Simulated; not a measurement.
Results of a calculation; reference values are marked as such.
All-electron atom: No IV in [Hg] 5f13 6p4 7s2 (not the ground configuration). Code: a radial shooting solver on a logarithmic mesh with Libxc functionals. Model: scalar-relativistic Kohn-Sham, HCTH/407, spin-polarised, spherical densities, finite nucleus; open shells are filled with parallel spins first (spin-orbit coupling, left out, can overturn this in heavy ions); Fermi nuclear charge, rms radius 5.9 fm (estimated from 0.836 A^(1/3) + 0.57 fm).

Normalised radial functions P(r) = r R(r), r in bohr:

```
   r/bohr * 5f up, o 6d up (the largest magnitude, 1.09, reaches the edge; | marks zero, & curves that meet)
 0.001975                             &
 0.002698                             &
 0.003686                             &
 0.005036                             &
 0.006825                             &
 0.009324                             &
  0.01274                             &
   0.0174                             *o
  0.02377                             *o
  0.03222                             * o
  0.04402                             |* o
  0.06013                             | * o
  0.08215                             |   o*
   0.1113                             | o      *
   0.1521                           o |            *
   0.2078                       o     |             *
   0.2839                        o    |        *
   0.3847                         *   |  o
   0.5256          *                  |        o
   0.7181  *                          |     o
    0.981    *                   o    |
    1.329            *o               |
    1.816         o          *        |
    2.481              o           *  |
     3.39                     o      *|
    4.594                           o *
    6.276                             &
    8.575                             &
```

5f up: eigenvalue -48.162 eV, 1 radial node at r = 0.355 bohr, <r> = 0.978 bohr, 90 % of the charge inside 1.53 bohr. 6d up (empty): eigenvalue -29.908 eV, 3 radial nodes at r = 0.134, 0.350, 0.862 bohr, <r> = 2.05 bohr, 90 % of the charge inside 3.02 bohr.

The calculation behind this took 0.38 s (wall time) on one thread (processor not recorded).
